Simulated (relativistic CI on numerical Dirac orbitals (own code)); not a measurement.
**Radial parameters of Pa IV**

Computed by Dirac-Coulomb-Breit CI, orbitals from a KLI potential per configuration, a model potential for QED, valence Slater integrals scaled by 0.85, P86 correlation energy added to each configuration (own radial code, finite nucleus).

Slater integrals F^k, G^k are unscaled and averaged over j, outside the closed core [Xe] 4f14 5d10 6s2; ζ comes from projecting the Hamiltonian with its Breit term on Σ l·s of the shell.

- 5f2.6p6: F^2(5f,5f) = 65065, F^4(5f,5f) = 41952, F^6(5f,5f) = 30580, ζ(5f) = 1361 cm⁻¹; <r>(5f) = 1.51, <r^2>(5f) = 2.767 (bohr units).
- 5f.6p6.6d: ζ(5f) = 1541.8, F^2(5f,6d) = 34939, F^4(5f,6d) = 19749, G^1(5f,6d) = 22795, G^3(5f,6d) = 17048, G^5(5f,6d) = 12853, ζ(6d) = 1822.7 cm⁻¹; <r>(5f) = 1.446, <r^2>(5f) = 2.516, <r>(6d) = 2.545, <r^2>(6d) = 7.306 (bohr units).
- 6p6.6d2: F^2(6d,6d) = 43356, F^4(6d,6d) = 29365, ζ(6d) = 2120.5 cm⁻¹; <r>(6d) = 2.473, <r^2>(6d) = 6.897 (bohr units).

**Question.** Give the Racah parameters of the d shell in 6p6.6d2.

**Answer.** B = F²/49 − 5F⁴/441 = 552 cm⁻¹ and C = 35F⁴/441 = 2331 cm⁻¹; values fitted to spectra at such low charge are typically 15 to 30 % smaller.

In this model ζ of a weakly bound d, f or g electron outside closed shells comes out too small, for d by up to a factor of two or three and at times with the wrong sign; that of an outer p electron is too small as well.

Correlation outside the listed configurations is missing or only estimated: errors of thousands of cm⁻¹ between configurations and terms are usual at this charge. Rates and lifetimes follow the computed energies and can be off by large factors. The fine structure of a lone outer electron comes out too small, for d and f at times inverted, and misplaced configurations move strength between like terms.

Averages of the first 10 configurations, taken without configuration mixing, which lowers the lowest level and can move excited configurations by several eV; other configurations of the list can lie among them:

```csv
Configuration,Parity,States,Average energy above the lowest level (eV)
5f2.6p6,even,91,1.4
5f.6p6.6d,odd,140,3.3
6p6.6d2,even,45,7.7
5f.6p6.7s,odd,28,4.9
6p6.6d.7s,even,20,9.8
5f.6p6.7p,even,84,10.6
6p6.7s2,even,1,12.8
5f.6p6.5g,odd,252,22.2
6p6.6d.7p,odd,60,15.8
5f2.6p5.6d,odd,5460,25.1
```

Timing: the run behind this took 2.9 s of wall time on one thread (processor not recorded).
